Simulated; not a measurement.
Reactions of C$_{2}$H$_{9}$B$_{2}$N (`BCN(B)C`).

Gas-phase electronic energies from the program, PBE0-D4/def2-TZVP geometries. CCSD(T)/CBS adds triple-zeta CCSD(T) − MP2 to the extrapolated MP2 energy (def2 sets, frozen cores). This one scheme is used for every species. DFT in def2-TZVPP. B3LYP here is the variant with VWN-RPA as its local correlation; programs differ in this. Triplets are unrestricted, without spin–orbit coupling. One conformer a species, not always the lowest. Close contacts that the SMILES don't draw, and that count in the energies: S···B 2.14 Å in `BCSBO`.

```
                                                   reaction  B3LYP-D4 (kJ/mol)  ωB97X-V (kJ/mol)  HF/CBS(def2) (kJ/mol)  ωB97M-V (kJ/mol)
                        `BCN(B)C` + `OBS` → `BCSBO` + `BNC`                -42               -41                    -13               -47
                            `BCN(B)C` + H₂ → `BN(C)C` + BH₃                -20               -20                    -49               -17
`BCN(B)C` + `C[SiH2]S[SiH3]` → `BC[SiH2]S[SiH3]` + `BN(C)C`                -22               -21                     -7               -24
                          `BCN(B)C` + H–F → `BN(C)CF` + BH₃                 54                51                     29                57
            `BCN(B)C` + `C[SiH2]N` → `B[SiH2]N` + `BN(C)CC`                 65                62                     63                70
                   `BCN(B)C` → `BN(B)C` + `[CH2]` (triplet)                305               324                    153               315
                        `BCN(B)C` + `C=N` → `BCN=C` + `BNC`                -19               -16                    -23               -15
                                      `BCN(B)C` → `CB(C)BN`               -126              -124                   -118              -127
      `BCN(B)C` + `FC([SiH3])S` → `BSC(F)[SiH3]` + `BN(C)C`               -102               -98                    -96               -97
                      `BCN(B)C` + `C=N` → `BN=C` + `BN(C)C`               -139              -123                   -117              -126
```

Give the CCSD(T)/CBS values in the same order. (Best estimate.)

The calculation gave: -46, -19, -24, 66, 63, 310, -13, -126, -102, -123 kJ/mol.

Largest T1 diagnostic: 0.016, for `BN=C`.

Wall-clock times of runs on species here (2 to 15 atoms): PBE0-D4/def2-TZVPP single point (22 runs), 0.05 to 10 s each; B97M-V/def2-TZVPP single point (17 runs), 0.15 to 23 s each; PBE0-D4/def2-TZVP relaxation (22 runs), 0.15 s to 1.8 min each; PBE0-D4/def2-TZVP vibrational analysis (17 runs), 0.15 s to 17 min each. They ran on 2 to 4 threads of various AMD EPYC, Arm Neoverse and Intel Xeon processors (where recorded). Some hosts were shared, so the times are rough. The program was a development build.
